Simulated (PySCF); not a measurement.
A mixed set of molecules. Method: PySCF, TDDFT CAM-B3LYP/def2-SVPD, vertical, gas phase, core orbitals frozen in the response. Geometries: GFN2-xTB; one conformer of each isolated species. Triplets are in the Tamm–Dancoff approximation. 'Strongest' means the level of largest summed f among the lowest 8 singlets; it needn't be the same kind of state in each. Ions are computed without counter-ions or solvent.

Question: Rank by computed lowest singlet excitation energy, highest first.
A. `C#C[Si@H]1C[C@H](C#N)C1`
B. `C=CCl`
C. `CO[C@H]1C[CH+]C(=C)O1`
D. `c1(OC)[nH]c(cp1)C`
E. `O=CC1=PC=CN1`

Answer: B (6.90 eV), A (5.94 eV), D (5.28 eV), E (3.95 eV), C (2.87 eV).

```
                 SMILES  S1 (eV)  T1 (eV)  HOMO (eV)  f (S1)  f (strongest)    S1 mainly
                  C=CCl     6.90     4.23      -8.97   0.289           0.29    H→L (96%)
C#C[Si@H]1C[C@H](C#N)C1     5.94     4.96      -9.59   0.000           0.30  H-1→L (57%)
        COc1[nH]c(C)cp1     5.28     3.50      -6.78   0.110           0.33  H→L+1 (94%)
          O=Cc1[nH]ccp1     3.95     2.82      -8.29   0.001           0.28  H-2→L (91%)
  C=C1[CH+]C[C@H](OC)O1     2.87     1.11     -13.69   0.018           0.18    H→L (94%)
```

H and L stand for HOMO and LUMO.

Mean S1 by what the SMILES shows (count): a double or triple bond but no aromatic ring 5.24 eV (3); an aromatic ring 4.61 eV (2).

Time and hardware: 5 timed runs behind this (TDDFT CAM-B3LYP/def2-SVPD; inputs of 6 to 17 atoms) took 4.2 s to 3.4 min of wall time each (median 88 s), on one thread of various Arm Neoverse and Intel Xeon processors (where recorded). Some hosts were shared with other jobs.
